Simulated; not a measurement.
Program: an electronic-structure code. Geometries: PBE0-D4/def2-TZVP. ΔE: electronic, gas phase. CCSD(T)/CBS is the MP2 limit (def2-TZVPP, def2-QZVPP) plus CCSD(T) − MP2 in def2-TZVPP, frozen cores. DFT in def2-TZVPP. HSE06 is defined as in plane-wave codes. One conformer a species, not always the lowest. Close contacts that the SMILES don't draw, and that count in the energies: H···Al 1.99 Å in `B[NH][AlH][Cl]`.

Consider the redistribution: `B[NH][AlH][Cl]` + `C=C(O)[SiH3]` → `BC(=C)O` + `[SiH3][NH][AlH][Cl]`.

CCSD(T)/CBS gives +31.1 kJ/mol.

Problem. Another level gave +29.2 kJ/mol. Which?
A. MP2/def2-TZVPP
B. LDA (SPW92)/def2-TZVPP
C. PBE-QIDH/def2-TZVPP
D. HSE06-D4/def2-TZVPP

Solution. A. MP2/def2-TZVPP 29.2, HSE06-D4 38.6, PBE-QIDH 34.0, LDA (SPW92) 54.1 kJ/mol.

Largest T1 diagnostic among the species: 0.013.

In def2-TZVPP, CCSD(T) changes the Hartree–Fock value by +25.0 kJ/mol (the triples alone add +3.3 kJ/mol) and MP2 changes it by +23.9 kJ/mol. From BLYP to BHLYP (50 % exact exchange), in def2-TZVPP and without D4, ΔE moves by −7.0 kJ/mol.

CCSD(T)/CBS has its own doubt, a few kJ/mol and more with outer-core shells, so smaller differences from it don't rank the levels.

Wall-clock times of runs on species here (8 to 10 atoms): PBE0-D4/def2-TZVPP single point (4 runs), 2.2 to 15 s each; PBE0-D4/def2-TZVP vibrational analysis (4 runs), 60 s to 6.5 min each. They ran on 2 threads of various Arm Neoverse and Intel Xeon processors. The hosts were shared with other jobs. The program was a development build.
